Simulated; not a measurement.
Reactions of FH3SSn, SMILES `[F][SnH2][SH]`.

Computed with an electronic-structure code on PBE0-D4/def2-TZVP structures; ΔE is electronic, products minus reactants. CBS: MP2 limit from def2 TZ/QZ plus the TZ coupled-cluster correction, frozen cores. This one scheme is used for every species. DFT in def2-TZVPP. B3LYP here is the variant with VWN-RPA as its local correlation; programs differ in this. Open shells (•) are unrestricted, without spin–orbit coupling. Elements past krypton have def2 core potentials. For Br, I, Sn outer-core shells are correlated without core-valence functions, which leaves a few kJ/mol of doubt a bond. Scalar relativity is left out up to krypton. Each species was taken in one conformer, which may not be the lowest.

```json
{"reaction": "`[F][SnH2][SH]` + HI → `[F][SnH2][I]` + H₂S", "CCSD(T)/CBS(def2) (kcal/mol)": "?"}
{"reaction": "`[F][SnH2][SH]` → `[SH]`• + `[F][SnH2]`•", "CCSD(T)/CBS(def2) (kcal/mol)": "?"}
{"reaction": "`[F][SnH2][SH]` + CH₃OH → `C[O][SnH2][SH]` + H–F", "CCSD(T)/CBS(def2) (kcal/mol)": "8.9"}
{"reaction": "`[F][SnH2][SH]` + H₂S → `[SH][SnH2][SH]` + H–F", "CCSD(T)/CBS(def2) (kcal/mol)": "-1.6"}
{"reaction": "`[F][SnH2][SH]` + HBr → `[F][SnH2][Br]` + H₂S", "CCSD(T)/CBS(def2) (kcal/mol)": "-9.9"}
{"reaction": "`[F][SnH2][SH]` + H₂ → `[F][SnH3]` + H₂S", "CCSD(T)/CBS(def2) (kcal/mol)": "12.1"}
{"reaction": "`[F][SnH2][SH]` + PH₃ → `[PH2][SnH2][SH]` + H–F", "CCSD(T)/CBS(def2) (kcal/mol)": "?"}
{"reaction": "`[F][SnH2][SH]` + CH₃OH → `C[O][SnH2][F]` + H₂S", "CCSD(T)/CBS(def2) (kcal/mol)": "9.0"}
{"reaction": "`[F][SnH2][SH]` + HCl → `[SH][SnH2][Cl]` + H–F", "CCSD(T)/CBS(def2) (kcal/mol)": "-8.9"}
{"reaction": "`[F][SnH2][SH]` + `N=C=O` → `O=C=[N][SnH2][F]` + H₂S", "CCSD(T)/CBS(def2) (kcal/mol)": "3.2"}
```

Problem. Fill in the missing values. (Best estimate.)

Solution. The calculation gave: `[F][SnH2][SH]` + HI → `[F][SnH2][I]` + H₂S: -12.0 kcal/mol; `[F][SnH2][SH]` → `[SH]`• + `[F][SnH2]`•: +79.8 kcal/mol; `[F][SnH2][SH]` + PH₃ → `[PH2][SnH2][SH]` + H–F: +4.1 kcal/mol.

Largest T1 diagnostic: 0.018, for `N=C=O`.

Wall times of runs on species here (2 to 10 atoms): PBE0-D4/def2-TZVPP single point (21 runs), 0.05 to 4.6 s each on 2 to 4 threads; CCSD(T)/def2-TZVPP single point (21 runs), 0.1 to 95 s each on 2 to 4 threads, plus one NVIDIA H100 GPU for 3 of the runs; PBE0-D4/def2-TZVP relaxation (21 runs), 0.15 to 73 s each on 2 to 4 threads, plus one NVIDIA H100 GPU for one of the runs; PBE0-D4/def2-TZVP vibrational analysis (20 runs), 0.15 s to 1.9 min each on 2 to 4 threads. They ran on AMD EPYC 7B13 or AMD EPYC 7R13 (where recorded). Some hosts and some GPUs were shared, and the program was a development build.
